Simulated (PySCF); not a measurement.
## NMR parameters of Ni(AsH3)(CO)3

Ni(AsH3)(CO)3, C3H3AsNiO3, point group C1.

Bonds: Ni1-As2 2.311 Å, Ni1-C6 1.788 Å, Ni1-C8 1.790 Å, Ni1-C10 1.789 Å, C6-O7 1.142 Å, C8-O9 1.142 Å, C10-O11 1.142 Å. As2 carries H3, H4, H5.

GIAO calculations in PySCF 2.14 on the PBE0-D3(BJ)/def2-SVP structure: isolated species, non-relativistic, equivalent atoms averaged; basis pcSseg-1 (pcSseg-2 on Ni).

(1) Give the isotropic shieldings (ppm) with B3LYP, PBE, PBE0.

(2) And the chemical shifts, against references computed in the same way?

(3) Which part of the shielding of As2 depends on the functional?

(4) What couplings does PBE/pcJ-1 (pcSseg-1 on As, pcSseg-1 on Ni) (without the spin–dipole term) give?

Results:

(1) 
```tsv
atoms	environment	B3LYP	PBE	PBE0
As2	arsenic bonded to Ni, 3 H	1669	1662	1718
Ni1	Ni bonded to 3 C, As	-1657	-1400	-1665
O7/O9/O11	oxygen bonded to C	-73.8	-67.3	-73.0
C6/C8/C10	carbon bonded to Ni, O	-27.6	-18.0	-23.6
H3/H4/H5	hydrogen on an arsenic bonded to Ni	27.82	27.46	27.64
HOMO–LUMO gap (eV)	–	5.39	3.76	5.88
```

(2) 
```tsv
atoms	nucleus, reference	B3LYP	PBE	PBE0
As2	⁷⁵As, AsH3	195	209	192
O7/O9/O11	¹⁷O, H2O	407.8	401.9	407.6
C6/C8/C10	¹³C, TMS	206.8	198.0	208.0
H3/H4/H5	¹H, TMS	3.56	3.74	3.62
```

(3) Diamagnetic: B3LYP 2876, PBE 2876, PBE0 2876 ppm; paramagnetic: B3LYP -1207, PBE -1214, PBE0 -1158 ppm. The diamagnetic part, set mainly by inner electrons, hardly moves; the paramagnetic part goes with low-lying magnetically allowed excitations and carries the spread.

(4) ¹J(C6,O7) = 32.0, ²J(H3,H4) = -7.7, ³J(H3,C6) = 3.8 Hz (averaged over equivalent pairs; isotopes ¹³C, ¹⁷O, ¹H).

Relativistic effects, spin–orbit coupling among them, are left out; they matter for As and for the light atoms bonded to it. Unscaled 17O shifts of doubly bonded oxygen tend to come out too high, by tens of ppm or more. Experimental scales use liquid or dissolved standards, which lie at an offset from isolated H2O (liquid H2O: subtract about 36 ppm).

Run times: 4 timed runs behind this (inputs of 11 atoms) took 46 s to 2 min of wall time each, on one thread of Arm Neoverse V2. Among them: B3LYP/pcSseg-1 Ni:pcSseg-2 NMR shielding, 46 s; PBE0/pcSseg-1 Ni:pcSseg-2 NMR shielding, 63 s; PBE/pcSseg-1 Ni:pcSseg-2 NMR shielding, 2 min. Each time covers all that its run computed. The hosts were shared, so the times are rough.
